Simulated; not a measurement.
Reactions of CHF₅OSn, SMILES `[F][SnH]([F])[O]C(F)(F)F`.

Isolated molecules relaxed with PBE0-D4/def2-TZVP; ΔE leaves out vibrations. CBS: MP2 limit from def2 TZ/QZ plus the TZ coupled-cluster correction, frozen cores. This one scheme is used for every species, atoms too. Open shells (•) are unrestricted, without spin–orbit coupling. Spin–orbit coupling would lower the free atoms: a little for C, F, O; strongly for Sn. Elements past krypton have def2 core potentials. Bonds to Sn are less sure, by a few kJ/mol each and by 10 to 20 or more in all where they break to atoms, as the def2 sets lack core-valence functions. Each species was taken in one conformer, which may not be the lowest.

```
                                                                                   reaction  HF/CBS(def2) (kcal/mol)  CCSD(T)/CBS(def2) (kcal/mol)
                 `[F][SnH]([F])[O]C(F)(F)F` + `C=CS` → `C=CSC(F)(F)F` + `[OH][SnH]([F])[F]`                     15.2                           7.1
                       `[F][SnH]([F])[O]C(F)(F)F` + H₂O → `[OH][SnH]([F])[F]` + `OC(F)(F)F`                     -1.0                           0.2
                             `[F][SnH]([F])[O]C(F)(F)F` + H₂ → `[F][SnH2][O]C(F)(F)F` + H–F                      5.4                           5.9
                             `[F][SnH]([F])[O]C(F)(F)F` + H₂ → `[F][SnH2][F]` + `OC(F)(F)F`                     -2.2                           2.6
                       `[F][SnH]([F])[O]C(F)(F)F` + HCl → `[F][SnH]([Cl])[O]C(F)(F)F` + H–F                     -7.4                          -9.2
                                    `[F][SnH]([F])[O]C(F)(F)F` → `[F][Sn][F]` + `OC(F)(F)F`                     -6.6                          -6.9
                `[F][SnH]([F])[O]C(F)(F)F` + `N=C=O` → `O=C=[N][SnH]([F])[F]` + `OC(F)(F)F`                     -7.0                          -4.3
                                     `[F][SnH]([F])[O]C(F)(F)F` → C• + 5 F• + H• + O• + Sn•                    522.8                         810.3
            `[F][SnH]([F])[O]C(F)(F)F` + `O[SiH3]` → `[F][SnH]([F])[O][SiH3]` + `OC(F)(F)F`                     -5.4                          -4.3
`[F][SnH]([F])[O]C(F)(F)F` + `O=C=[N][SnH3]` → `O=C=[N][SnH]([F])[F]` + `FC(F)(F)[O][SnH3]`                     -2.6                          -2.9
```

Largest T1 diagnostic: 0.018, for `N=C=O`.

Wall-clock times of runs on species here (2 to 10 atoms): PBE0-D4/def2-TZVP relaxation (19 runs), 0.15 s to 2.4 min each on 2 to 4 threads, plus one NVIDIA H100 GPU for 5 of the runs; PBE0-D4/def2-TZVP vibrational analysis (15 runs), 0.15 s to 2.8 min each on 2 to 4 threads, plus one NVIDIA H100 GPU for one of the runs. They ran on various AMD EPYC, Arm Neoverse and Intel Xeon processors (where recorded). Some hosts and some GPUs were shared, so the times are rough. The program was a development build.
